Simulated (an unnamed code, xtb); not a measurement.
One start, two levels: O4Si4, start arrangement: square antiprism, atoms in the order Si-O-Si-O-Si-O-Si-O.

```xyz
8

Si     0.1604     1.3794    -0.3259
O     -0.9395     0.6884     0.8234
Si     0.2898    -0.4251     1.3304
O      1.3897     0.2658     0.1810
Si    -1.0943     0.3102    -0.8607
O     -1.0028    -0.9657     0.3105
Si     0.6442    -1.2645    -0.1438
O      0.5526     0.0114    -1.3150
```
Charge 0, spin multiplicity 1.

With GFN2-xTB as run in xtb the first stationary point (saddle of order 2, 146i, 146i cm⁻¹; D2d) lies 738.9 kcal/mol below the start; after following the imaginary mode down by a further 55.5 kcal/mol, the atoms rearrange to a network that is three-dimensional, 8 bonds (1 O with 1 neighbour, 3 O with 2 neighbours, 3 Si with 2 neighbours, 1 Si with 3 neighbours); point group Cs.

### Question
What does PBE0/def2-SVP, restricted in the unnamed code give from the same start?

### Answer
A different structure: the first stationary point (minimum) lies 488.9 kcal/mol below the start; the atoms rearrange to a network that is three-dimensional, 12 bonds (4 O with 3 neighbours, 4 Si with 3 neighbours); point group Td.
Bond lengths (Å): Si1–O2 1.859, Si1–O4 1.859, Si1–O8 1.859, O2–Si3 1.859, O2–Si5 1.859, Si3–O4 1.859, Si3–O6 1.859, O4–Si7 1.859, Si5–O6 1.859, Si5–O8 1.859, O6–Si7 1.859, Si7–O8 1.859; angles (°): O2–Si1–O4 82.4, O2–Si1–O8 82.4, O4–Si1–O8 82.4, Si1–O2–Si3 97.1, Si1–O2–Si5 97.1, Si3–O2–Si5 97.1, O2–Si3–O4 82.4, O2–Si3–O6 82.4, O4–Si3–O6 82.4, Si1–O4–Si3 97.1, Si1–O4–Si7 97.1, Si3–O4–Si7 97.1, O2–Si5–O6 82.4, O2–Si5–O8 82.4 (the first ones only). The multiplicity was held at 1; other spin states were not compared, and one may lie lower.
PBE0: Another start of this set ends 9.01 kcal/mol lower at this level (three-dimensional, 8 bonds (4 O with 2 neighbours, 4 Si with 2 neighbours); D2d). Bonds are judged by distance (1.2 times the sum of covalent radii, 1.32 for bridging hydrogen, 1.5 where pieces are held stiffly; atoms across a flat four-ring of two O, N, S or halogen bridges, and doubly bridged s-block atoms, are not joined).
